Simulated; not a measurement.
Complexes of Nb with 0 d electrons: PBE-D4/def2-TZVPD single points on relaxed structures, gas phase. Core potentials for Nb, no spin–orbit coupling. A negative affinity means that the extra electron isn't bound at that geometry and level; within about 0.2 eV of zero the sign isn't settled. Binding counts from free atoms in the multiplicity of their measured ground term, without zero-point energy. Names give formal oxidation states. A dash marks a value that wasn't run or was left out as unsound. The structures are stationary points that may keep the symmetry of their start. Remarks come from the PBE and PBE0 runs and from stability tests at other levels; not every state was tested. A HOMO above zero means that the electron is unbound at that level and held by the basis, or that self-interaction error raises the level; the energy of removing that electron tells which. HOMO above LUMO (over both spins in singlets and doublets, within one spin in higher multiplets; at PBE or PBE0), or a gap under 0.15 eV within one spin, warns that the state may not be the lowest or that an electron is smeared out.

```csv
species,atoms,state,geometry,HOMO (eV),LUMO (eV),gap (eV),vertical EA (eV),binding per atom (eV),point group (within 0.1 Å),remarks
NbS(OMe)3 (C3H9NbO3S),17,singlet,PBE-D4/def2-SVP,-6.17,-2.14,4.03,-0.30,4.35,–,"HOMO above zero (-1 doublet), gap within one spin near zero at PBE or PBE0 (-1 doublet)"
[NbO2(OH)2]- (NbO4H2⁻),7,singlet,r2SCAN-D4/def2-SVPD,-1.10,–,–,–,–,Cs,–
[NbS4]3- (NbS4³⁻),5,singlet,B3LYP-D4/def2-SVPD,6.49,–,–,–,–,Td,HOMO above zero at PBE or PBE0
[NbO4]3- (NbO4³⁻),5,singlet,PBE-D4/def2-SVPD,8.52,–,–,–,–,Td,HOMO above zero at PBE or PBE0
NbCl2Me3 (C3H9Cl2Nb),15,singlet,r2SCAN-D4/def2-SVP,-6.99,-3.81,3.19,1.29,3.90,–,"HOMO above zero (-1 doublet), gap within one spin near zero at PBE or PBE0 (-1 doublet)"
Nb(NMe)(NH2)3 (CH9N4Nb),15,singlet,PBE0-D4/def2-SVP,-5.33,-0.83,4.50,-0.56,4.03,C3,HOMO above zero (-1 doublet)
Nb(CH2)(SMe)3 (C4H11NbS3),19,singlet,PBE-D4/def2-SVP,-5.70,-2.86,2.85,0.77,3.97,–,"restricted SCF unstable in HF, HOMO above zero (-1 doublet)"
```

The gap (eV) runs from 2.85 (Nb(CH2)(SMe)3) to 4.50 (Nb(NMe)(NH2)3). The vertical EA (eV) runs from -0.56 (Nb(NMe)(NH2)3) to 1.29 (NbCl2Me3).

Time and hardware: 31 of the runs behind this (inputs of 5 to 19 atoms) took 2.3 to 86 s of wall time each (median 11 s), on 2 to 4 threads of various AMD EPYC, Arm Neoverse and Intel Xeon processors, plus one NVIDIA H100 GPU for 12 of the runs. Among them: PBE0-D4/def2-TZVP single point (4 runs, 15 to 19 atoms), 5.5 to 9 s each on 2 threads, plus one NVIDIA H100 GPU for 2 of the runs; PBE0-D4/def2-TZVPD single point (3 runs, 5 to 7 atoms), 2.8 to 12 s each on 4 threads; r2SCAN-D4/def2-SVP relaxation (15 atoms), 19 s on 2 threads; PBE0-D4/def2-SVP relaxation (15 atoms), 77 s on 2 threads. This isn't a like-for-like benchmark. The hosts and some GPUs were shared, so the times are rough. The program was a development build.
